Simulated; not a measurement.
Consider the cleavage of the Si–Sb bond: `SC[SiH2][SbH2]` + `SS` → `SC[SiH2]SS` + `[SbH3]`.

Computed with an electronic-structure code on PBE0-D4/def2-TZVP structures; ΔE is electronic, products minus reactants. CCSD(T)/CBS adds triple-zeta CCSD(T) − MP2 to the extrapolated MP2 energy (def2 sets, frozen cores). This one scheme is used for every species. DFT in def2-TZVPP. B3LYP here is the variant with VWN-RPA as its local correlation; programs differ in this. Elements past krypton have def2 core potentials. For Sb outer-core shells are correlated without core-valence functions, which leaves a few kJ/mol of doubt a bond. Each species was taken in one conformer, which may not be the lowest.

```tsv
level	ΔE (kJ/mol)	difference from CCSD(T)/CBS
PBE-D4	-14.0	2.6
r2SCAN-D4	-19.2	-2.6
PBE0-D4	-15.7	0.9
B3LYP-D4	-19.2	-2.6
ωB97M-V	-22.4	-5.8
PBE	-12.9	3.7
r2SCAN	-18.9	-2.3
PBE0	-14.9	1.7
B3LYP	-17.4	-0.8
SCS-MP2/def2-TZVPP	-22.5	-5.9
CCSD/def2-TZVPP	-20.8	-4.2
HF/def2-QZVPP	-24.2	-7.6
MP2/def2-QZVPP	-18.2	-1.6
SCS-MP2/def2-QZVPP	-20.2	-3.6
HF/CBS(def2)	-24.1	-7.5
MP2/CBS(def2)	-16.5	0.1
CCSD(T)/CBS	-16.6	0
```

Largest T1 diagnostic among the species: 0.014.

In def2-TZVPP, CCSD(T) changes the Hartree–Fock value by +3.7 kJ/mol (the triples alone add −0.2 kJ/mol) and MP2 changes it by +3.8 kJ/mol.

CCSD(T)/CBS has its own doubt, a few kJ/mol and more with outer-core shells, so smaller differences from it don't rank the levels.

Wall-clock times of runs on species here (4 to 11 atoms): PBE-D4/def2-TZVPP single point (4 runs), 0.4 to 3.2 s each; r2SCAN-D4/def2-TZVPP single point (4 runs), 0.75 to 6.5 s each; PBE0-D4/def2-TZVP relaxation (4 runs), 1.9 to 75 s each; CCSD(T)/def2-TZVPP single point (4 runs), 2.1 s to 4.2 min each. They ran on 2 to 4 threads of various AMD EPYC and Arm Neoverse processors (where recorded). Some hosts were shared, and the program was a development build.
